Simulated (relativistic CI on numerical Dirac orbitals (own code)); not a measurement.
**Crystal-field levels of Es2+, 5f11**

Calculated by Dirac-Coulomb-Breit CI, KLI orbitals optimised for each configuration, model QED (radiative potential, 1s self-energy scaled to tabulated hydrogen-like ionisation energies), valence Slater integrals scaled by 0.75, one configuration in a parametric crystal field (own radial code).

Field parameters in Wybourne normalisation; cubic f-shell fields have B⁴₄ = √(5/14) B⁴₀ and B⁶₄ = −√(7/2) B⁶₀. The field is a parameter set, without covalency.

S and J are read from ⟨S²⟩ = S(S + 1) and ⟨J²⟩ = J(J + 1) of each level; they are not fictitious spins.

Oh, B40 = 2530, B60 = 380 cm⁻¹, the lowest 10 levels:

```csv
E (cm⁻¹),Degeneracy,Irrep,S,J
0.0,4,Γ8,1.42,7.50
24.6,2,Γ7,1.42,7.50
105,4,Γ8,1.42,7.50
469,2,Γ6,1.42,7.50
536,4,Γ8,1.42,7.49
7703,4,Γ8,1.00,4.52
7823,2,Γ6,0.99,4.50
7891,4,Γ8,1.00,4.50
9203,4,Γ8,1.03,5.51
9281,2,Γ7,1.03,5.53
```

D4h, B20 = -940, B40 = 570, B44 = 1510, B60 = -800, B64 = 1150 cm⁻¹, the lowest 16 levels:

| E (cm⁻¹) | Degeneracy | Irrep | S | J |
| --- | --- | --- | --- | --- |
| 0.0 | 2 | Γ6 | 1.42 | 7.50 |
| 107 | 2 | Γ7 | 1.42 | 7.50 |
| 154 | 2 | Γ7 | 1.42 | 7.50 |
| 190 | 2 | Γ6 | 1.42 | 7.50 |
| 432 | 2 | Γ6 | 1.42 | 7.50 |
| 639 | 2 | Γ6 | 1.42 | 7.50 |
| 645 | 2 | Γ7 | 1.42 | 7.50 |
| 658 | 2 | Γ7 | 1.42 | 7.50 |
| 7793 | 2 | Γ6 | 0.99 | 4.52 |
| 7822 | 2 | Γ7 | 0.99 | 4.52 |
| 7850 | 2 | Γ7 | 1.00 | 4.52 |
| 7991 | 2 | Γ6 | 1.00 | 4.50 |
| 8127 | 2 | Γ6 | 1.01 | 4.52 |
| 9444 | 2 | Γ6 | 1.02 | 5.50 |
| 9449 | 2 | Γ7 | 1.02 | 5.50 |
| 9516 | 2 | Γ7 | 1.02 | 5.50 |

Principal g values of the ground doublet: 0.44, 0.44, 13.96.

D3h, B20 = 500, B40 = -320, B60 = -820, B66 = -190 cm⁻¹, the lowest 10 levels:

| E (cm⁻¹) | Degeneracy | S | J |
| --- | --- | --- | --- |
| 0.0 | 2 | 1.42 | 7.50 |
| 69.4 | 2 | 1.42 | 7.50 |
| 77.4 | 2 | 1.42 | 7.50 |
| 113 | 2 | 1.42 | 7.50 |
| 143 | 2 | 1.42 | 7.50 |
| 162 | 2 | 1.42 | 7.50 |
| 251 | 2 | 1.42 | 7.50 |
| 358 | 2 | 1.42 | 7.50 |
| 7638 | 2 | 1.00 | 4.50 |
| 7683 | 2 | 0.99 | 4.51 |

Principal g values of the ground doublet: 3.52, 8.32, 8.32.

C2v, B20 = 1060, B22 = -190, B40 = -550, B42 = -760, B44 = -360, B60 = -780, B62 = 320, B64 = -800, B66 = 180 cm⁻¹, the lowest 10 levels:

| E (cm⁻¹) | Degeneracy | S | J |
| --- | --- | --- | --- |
| 0.0 | 2 | 1.42 | 7.50 |
| 96.3 | 2 | 1.42 | 7.50 |
| 168 | 2 | 1.42 | 7.50 |
| 272 | 2 | 1.42 | 7.50 |
| 367 | 2 | 1.42 | 7.50 |
| 420 | 2 | 1.42 | 7.50 |
| 527 | 2 | 1.42 | 7.50 |
| 638 | 2 | 1.42 | 7.50 |
| 7683 | 2 | 1.00 | 4.51 |
| 7809 | 2 | 0.99 | 4.52 |

Principal g values of the ground doublet: 0.08, 0.50, 15.00.

D3d, B20 = 300, B40 = -1320, B43 = -1100, B60 = -430, B63 = -140, B66 = -180 cm⁻¹, the lowest 16 levels:

| E (cm⁻¹) | Degeneracy | Irrep | S | J |
| --- | --- | --- | --- | --- |
| 0.0 | 2 | Γ5+Γ6 | 1.42 | 7.50 |
| 49.5 | 2 | Γ4 | 1.42 | 7.50 |
| 53.1 | 2 | Γ4 | 1.42 | 7.50 |
| 92.3 | 2 | Γ5+Γ6 | 1.42 | 7.50 |
| 179 | 2 | Γ4 | 1.42 | 7.50 |
| 296 | 2 | Γ5+Γ6 | 1.42 | 7.50 |
| 362 | 2 | Γ4 | 1.42 | 7.50 |
| 382 | 2 | Γ4 | 1.42 | 7.50 |
| 7663 | 2 | Γ5+Γ6 | 1.00 | 4.50 |
| 7752 | 2 | Γ4 | 0.99 | 4.50 |
| 7770 | 2 | Γ4 | 1.00 | 4.51 |
| 7779 | 2 | Γ5+Γ6 | 0.99 | 4.50 |
| 7836 | 2 | Γ4 | 1.00 | 4.51 |
| 9272 | 2 | Γ4 | 1.02 | 5.50 |
| 9273 | 2 | Γ5+Γ6 | 1.02 | 5.50 |
| 9314 | 2 | Γ4 | 1.02 | 5.51 |

Principal g values of the ground doublet: 0.00, 0.00, 13.70.

The next free-ion level lies 7586 cm⁻¹ above the lowest; the field splits the ground level into components whose J stays near 15/2 as long as their spread is small against that gap.

Levels of this model without a field, named by their leading LS term (the scale mimics covalency, so terms lie below those of the real free ion): 4I°_15/2 0, 2G°_9/2 7586, 2H°_11/2 9223, 4I°_13/2 10797, 2P°_3/2 11968, 4I°_9/2 17073, 2D°_5/2 18246, 4G°_11/2 19071 cm⁻¹.
